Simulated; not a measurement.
CH2N (SMILES C#[NH+]), charge +1, singlet, geometry from GFN2-xTB.

Here is a job for the program.
Input:
```yaml
crystal:
  periodic: [false, false, false]
  atoms:
    - {symbol: C, position_ang: [-0.00000000, -0.00000000, -0.60033760]}
    - {symbol: N, position_ang: [0.00000000, 0.00000000, 0.53266898]}
    - {symbol: H, position_ang: [-0.00000000, -0.00000000, -1.67489223]}
    - {symbol: H, position_ang: [0.00000000, 0.00000000, 1.54823496]}
basis:
  gaussian:
    orbitals: aug-cc-pVDZ
hamiltonian:
  xc: cam_b3lyp
total_charge: 1
```

**Question.** Estimate the number of basis functions that the program with CAM-B3LYP/aug-cc-pVDZ returns for this input.

**Answer.** 64

**Question.** What is the computed total energy (CAM-B3LYP/aug-cc-pVDZ)?

**Answer.** -93.6649 Eh
